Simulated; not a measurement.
Input (CCSD(T)/def2-QZVPP):
A basis named .json is the Basis Set Exchange file of that set.

Input:
```yaml
crystal:
  periodic: [false, false, false]
  atoms:
    - {symbol: Yb, position_ang: [0.00000000, 0.00000000, 0.00000000]}
basis:
  gaussian:
    orbitals: def2-QZVPP.json
magnetization: {spin_polarized: false}
correlation: {method: ccsd_t, electrons: outside_noble_gas}
scf: {lower_state_search: full}
```

Output:

```
Functional definition: HF
integrals: 0.29 GiB planned
998 factors; integrals over basis functions are off by at most 1.5e-4 eV
mean field: 0.49 GiB planned
mean field evaluation 1: about -31448.7220 eV, gradient 3.2e-1 eV
mean field evaluation 2: about -31448.7220 eV, gradient 3.2e-1 eV
mean field evaluation 4: about -31448.7220 eV, gradient 1.6e-5 eV
mean field evaluation 8: about -31448.7220 eV, gradient 1.3e-4 eV
mean field evaluation 16: about -31448.7220 eV, gradient 2.6e-1 eV
mean field evaluation 32: about -31448.7220 eV, gradient 1.1e-6 eV
mean field evaluation 64: about -31448.7220 eV, gradient 4.6e-4 eV
mean field -31448.72201887 eV, -1155.7192174840 hartree, gradient 8.6e-6 eV, S^2 0.000000; 4 other end points of the search recorded, 0 dependent functions left out
13 core orbitals not correlated
reference -31448.72201887 eV, -1155.7192174840 hartree; 8, 8 occupied and 120, 120 virtual orbitals, 998 factors
second order -21.97481630 eV of doubles, -0.00000000 eV of singles
coupled cluster: 0.67 GiB planned
cycle   1  -17.30525416 eV  change     4.7e0 eV  update   1.8e-1
cycle   2  -18.76078124 eV  change    -1.5e0 eV  update   1.2e-1
cycle   3  -19.05485226 eV  change   -2.9e-1 eV  update   2.6e-2
cycle   4  -18.94105433 eV  change    1.1e-1 eV  update   9.6e-3
cycle   5  -18.91250689 eV  change    2.9e-2 eV  update   2.4e-3
cycle   6  -18.91714979 eV  change   -4.6e-3 eV  update   9.4e-4
cycle   7  -18.91815557 eV  change   -1.0e-3 eV  update   5.4e-4
cycle   8  -18.91761719 eV  change    5.4e-4 eV  update   2.1e-4
cycle   9  -18.91761672 eV  change    4.6e-7 eV  update   1.1e-4
cycle  10  -18.91785444 eV  change   -2.4e-4 eV  update   4.4e-5
cycle  11  -18.91791461 eV  change   -6.0e-5 eV  update   1.3e-5
cycle  12  -18.91790238 eV  change    1.2e-5 eV  update   8.2e-6
cycle  13  -18.91787588 eV  change    2.7e-5 eV  update   2.0e-6
cycle  14  -18.91788073 eV  change   -4.9e-6 eV  update   8.5e-7
perturbative correction -0.94977340 eV, -0.0349035286 hartree
Total energy: -31468.58967300 eV, -1156.4493403066 hartree
```
